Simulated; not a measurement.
## Molecular dynamics of Ti$_{4}$CS$_{8}$O

Input file:

```yaml
accuracy: low
crystal:
  lattice:
    - [6.82, 0.0, 0.0]
    - [-3.41, 5.906293, 0.0]
    - [0.0, 0.0, 14.9]
  atoms:
    - { symbol: Ti, position: [0.02363986, -0.02250381, 0.18451154] }
    - { symbol: S, position: [0.39326578, 0.15364135, 0.25179014] }
    - { symbol: S, position: [0.18068514, 0.28918167, 0.06101683] }
    - { symbol: Ti, position: [0.03339004, 0.46326558, 0.14439119] }
    - { symbol: S, position: [0.35606328, 0.64314484, 0.24357086] }
    - { symbol: S, position: [0.17795009, 0.81911611, 0.06170346] }
    - { symbol: Ti, position: [0.50212718, -0.03284753, 0.14437037] }
    - { symbol: S, position: [0.84646623, 0.17069604, 0.25137518] }
    - { symbol: S, position: [0.68989991, 0.30927175, 0.05235001] }
    - { symbol: Ti, position: [0.53956986, 0.49621181, 0.14433952] }
    - { symbol: S, position: [0.83054735, 0.60781268, 0.25192906] }
    - { symbol: S, position: [0.71141551, 0.82213383, 0.06166377] }
    - { symbol: C, position: [0.02183753, 0.97959207, 0.32544465] }
    - { symbol: O, position: [0.02039544, 0.98108761, 0.40275153] }
basis:
  ecutwfc: 420.0
kpoints:
  mp_grid: { grid: [2, 2, 1] }
hamiltonian:
  xc: pbe
scf:
  occupations: { method: fermi_dirac, width: 0.05 }
  lower_state_search: "off"
md:
  timestep: 1
  n_steps: 140
  ensemble: nvt_langevin
  temperature: 900.0
  initial_velocities: maxwell_boltzmann
  seed: 367406
  friction: 0.05
```

Command:

```bash
$ dft run input.yaml --threads 1 --pin off --max-ram 3072MiB --backend cpu --events-out ev --progress --plain --runs-dir out
```

It starts from a partly relaxed structure (largest force component 0.07 eV/Å).

Output, in part (step lines):

```
md step     0: t =     0.00 fs  T =   835.7 K  F+E_penalty+E_count = -18046.71844906 eV  E_kin = 1.512342 eV  (12 SCF iters)
md step     1: t =     1.00 fs  T =   855.9 K  F+E_penalty+E_count = -18046.71209616 eV  E_kin = 1.548867 eV  (10 SCF iters)
md step     2: t =     2.00 fs  T =   892.8 K  F+E_penalty+E_count = -18046.69740633 eV  E_kin = 1.615641 eV  (10 SCF iters)
md step     3: t =     3.00 fs  T =   892.1 K  F+E_penalty+E_count = -18046.67601126 eV  E_kin = 1.614356 eV  (10 SCF iters)
md step     4: t =     4.00 fs  T =   925.0 K  F+E_penalty+E_count = -18046.65148980 eV  E_kin = 1.673931 eV  (10 SCF iters)
md step     5: t =     5.00 fs  T =  1104.4 K  F+E_penalty+E_count = -18046.62519170 eV  E_kin = 1.998518 eV  (8 SCF iters)
md step     6: t =     6.00 fs  T =  1096.5 K  F+E_penalty+E_count = -18046.58877753 eV  E_kin = 1.984231 eV  (8 SCF iters)
md step     7: t =     7.00 fs  T =  1136.0 K  F+E_penalty+E_count = -18046.53825306 eV  E_kin = 2.055668 eV  (7 SCF iters)
[... lines left out ...]
md step   140: t =   140.00 fs  T =   852.4 K  F+E_penalty+E_count = -18045.11603965 eV  E_kin = 1.542537 eV  (10 SCF iters)
```

The steps, from the saved trajectory:

```
time (fs)  T (K)  potential energy less start (eV)
      0.0    836                             0.000
      4.0    925                             0.067
      8.0   1173                             0.238
     12.0    901                             0.498
     16.0   1011                             0.803
     20.0    670                             1.030
     24.0    540                             1.221
     28.0    716                             1.342
     32.0    964                             1.523
     36.0    834                             1.661
     40.0    713                             1.641
     44.0    963                             1.526
     48.0   1127                             1.356
     52.0   1199                             1.139
     56.0    908                             1.032
     60.0    931                             0.998
     64.0   1166                             1.030
     68.0   1133                             1.089
     72.0   1217                             1.247
     76.0    850                             1.423
     80.0    913                             1.511
     84.0    873                             1.539
     88.0   1028                             1.548
     92.0    940                             1.525
     96.0   1116                             1.480
    100.0   1141                             1.849
    104.0   1234                             1.841
    108.0   1117                             1.884
    112.0   1189                             1.641
    116.0   1172                             1.456
    120.0    876                             1.495
    124.0    803                             1.812
    128.0    803                             1.757
    132.0    712                             1.781
    136.0    837                             1.806
    140.0    852                             1.602
```

The run went to its last step. A run of 0.14 ps of so small a system gives no equilibrium averages. Limits of this set-up: coarse k mesh, slab without dipole correction, no dispersion correction for a molecule that may bind weakly, low accuracy level.

Mean squared displacements from the first frame to the last, about the centre of mass: Ti 0.06 Å², S 0.10 Å², C 0.03 Å², O 0.01 Å².

Last frame:

```xyz
14
Lattice="6.8200 0.0000 0.0000 -3.4100 5.9063 0.0000 0.0000 0.0000 14.9000" Properties=species:S:1:pos:R:3
Ti 0.415 0.268 2.755
S 1.987 1.396 3.980
S 0.162 1.813 0.988
Ti -1.371 2.709 2.355
S 0.148 4.120 3.691
S -1.690 5.141 0.945
Ti 3.624 -0.072 1.996
S 4.907 1.000 3.734
S 3.805 1.864 0.896
Ti 1.910 3.106 2.153
S 3.580 3.898 3.445
S 1.804 4.786 0.510
C -3.379 6.036 4.807
O -3.224 6.046 5.932
```

Run time: 21 min on 1 thread of Arm Neoverse V1, with other jobs on the host, peak memory 0.84 GiB.
